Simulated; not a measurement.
Reactions of CH₆OSSi, SMILES `OC([SiH3])S`.

Program: an electronic-structure code. Geometries: PBE0-D4/def2-TZVP. ΔE: electronic, gas phase. CBS: MP2 limit from def2 TZ/QZ plus the TZ coupled-cluster correction, frozen cores. This one scheme is used for every species. DFT in def2-TZVPP. Elements past krypton have def2 core potentials. For Te outer-core shells are correlated without core-valence functions, which leaves a few kJ/mol of doubt a bond. Each species was taken in one conformer, which may not be the lowest.

```tsv
reaction	CCSD(T)/CBS(def2) (kJ/mol)
`OC([SiH3])S` → `OC[SiH2]S`	-110
`OC([SiH3])S` + CH₃SH → `CSC([SiH3])S` + H₂O	?
`OC([SiH3])S` + `NN[SiH3]` → `NN([SiH3])[SiH3]` + `OCS`	-73
`OC([SiH3])S` + HCl → `OC([SiH3])Cl` + H₂S	-4
`OC([SiH3])S` + `N=C(S)[TeH]` → `N=C([SiH3])[TeH]` + `OC(S)S`	-4
`OC([SiH3])S` + H₂S → `OC(S)S` + SiH₄	21
`OC([SiH3])S` + CH₃SH → `CSC(O)S` + SiH₄	11
`OC([SiH3])S` → `OCS[SiH3]`	?
`OC([SiH3])S` + `N=CS` → `[SiH3]/N=C\S` + `OCS`	-55
`OC([SiH3])S` + `[CH3][AlH][SiH3]` → `[SiH3][CH2][AlH][SiH3]` + `OCS`	?
```

Problem. Fill in the missing values. (Estimate.)

Solution. The calculation gave: `OC([SiH3])S` + CH₃SH → `CSC([SiH3])S` + H₂O: -67.0 kJ/mol; `OC([SiH3])S` → `OCS[SiH3]`: -79.2 kJ/mol; `OC([SiH3])S` + `[CH3][AlH][SiH3]` → `[SiH3][CH2][AlH][SiH3]` + `OCS`: -26.2 kJ/mol.

Largest T1 diagnostic: 0.015, for `[SiH3]/N=C\S`.

Wall times of runs on species here (2 to 13 atoms): PBE0-D4/def2-TZVPP single point (21 runs), 0.2 to 7 s each; PBE0-D4/def2-TZVP vibrational analysis (16 runs), 0.8 s to 3.2 min each. They ran on 2 to 4 threads of various AMD EPYC, Arm Neoverse and Intel Xeon processors (where recorded). Some hosts were shared, so the times are rough. The program was a development build.
